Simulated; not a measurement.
Species: the americium ion Am69+. Configuration: [Ar] 3d8.

Calculated with a radial shooting solver on a logarithmic mesh with Libxc functionals: scalar-relativistic Kohn-Sham, PBE, spin-unpolarised, spherical densities, point nucleus.

Energy parts (hartree):
| part | energy |
|---|---|
| total | -25663.0995 |
| kinetic | 31454.6933 |
| electron-nucleus | -60197.1937 |
| Hartree | 3392.1456 |
| exchange-correlation | -312.7446 |

Orbitals (lengths in bohr, moments of r in powers of bohr; r(90%) holds 90 % of the orbital's charge):
[
 {"orbital": "1s", "occ.": "2", "eigenvalue (hartree)": "-4798.567", "<r^2>": "0.0002379", "<r^4>": "1.637e-07", "r(90%)": "0.0241", "<1/r>": "130.7"},
 {"orbital": "2s", "occ.": "2", "eigenvalue (hartree)": "-1050.580", "<r^2>": "0.003519", "<r^4>": "0.00002174", "r(90%)": "0.0850", "<1/r>": "30.90"},
 {"orbital": "2p", "occ.": "6", "eigenvalue (hartree)": "-893.6653", "<r^2>": "0.003199", "<r^4>": "0.00002039", "r(90%)": "0.0836", "<1/r>": "25.26"},
 {"orbital": "3s", "occ.": "2", "eigenvalue (hartree)": "-386.7300", "<r^2>": "0.02148", "<r^4>": "0.0006870", "r(90%)": "0.201", "<1/r>": "11.68"},
 {"orbital": "3p", "occ.": "6", "eigenvalue (hartree)": "-342.6696", "<r^2>": "0.02290", "<r^4>": "0.0008052", "r(90%)": "0.209", "<1/r>": "10.12"},
 {"orbital": "3d", "occ.": "8", "eigenvalue (hartree)": "-309.4095", "<r^2>": "0.01866", "<r^4>": "0.0005853", "r(90%)": "0.194", "<1/r>": "9.352"},
 {"orbital": "4s", "occ.": "0", "eigenvalue (hartree)": "-196.2348", "<r^2>": "0.07972", "<r^4>": "0.008774", "r(90%)": "0.376", "<1/r>": "5.852"},
 {"orbital": "4p", "occ.": "0", "eigenvalue (hartree)": "-179.2643", "<r^2>": "0.08710", "<r^4>": "0.01059", "r(90%)": "0.395", "<1/r>": "5.256"}
]

The highest occupied level is 3d at -8419.5 eV. For comparison, the ionisation energy in NIST's Atomic Spectra Database is 8390 eV (theoretical). In exact Kohn-Sham theory the highest level is minus the ionisation energy; the functional's error, spin-orbit coupling or QED terms that a run lacks, the filling of open shells and the uncertainty of a tabulated value can all part the two. The density falls to 0.001 e/bohr^3 at r = 0.48 bohr.

Beside tabulated values, note that spin-unpolarised runs miss the spin-polarisation part of the exchange energy of open shells, and scalar-relativistic runs lack spin-orbit coupling.

Run time: the calculation behind this took 0.13 s of wall time on one thread (processor not recorded).
